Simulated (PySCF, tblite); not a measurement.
Species: C2H9BrOSi2.
Z-matrix (Å and degrees, GFN2-xTB geometry), rows numbered from 1:
```
O 
Si  1  1.6163
C   2  1.9172  1  110.85
Br  3  1.9815  2  106.70  1    52.77
C   3  1.5147  2  114.44  1   174.60
Si  5  1.9106  3  114.45  2  -176.09
H   1  0.9557  2  122.32  3   -51.07
H   2  1.4625  1  111.99  3   118.38
H   2  1.4542  1  103.09  3  -117.03
H   3  1.0914  2  111.90  1   -59.50
H   5  1.0932  3  106.74  2    61.92
H   5  1.0924  3  109.37  2   -52.52
H   6  1.4602  5  110.26  3    78.73
H   6  1.4650  5  107.97  3   -42.03
H   6  1.4627  5  107.33  3  -161.10
```

Jobs on this species (15 atoms, 92 electrons) with PySCF (density fitting) and tblite. Hardware of each: one thread of an Arm Neoverse N1 (shared host). Other jobs ran on the host; a repeat could differ by tens of per cent or more.

```
level and settings                                                                        work  basis functions  SCF cycles  wall time
   B3LYP/def2-SVPD           8 singlets by full TDDFT, 3 Tamm–Dancoff triplets, polarisability              224           ?          ?
     PBE0/pcSseg-1  shieldings, charges and field gradients, density and orbital grids written              185          12       68 s
```

**Question.** Fill in the missing figures.

**Answer.** 
- B3LYP/def2-SVPD; 8 singlets by full TDDFT, 3 Tamm–Dancoff triplets, polarisability: 88 s, 12 SCF cycles
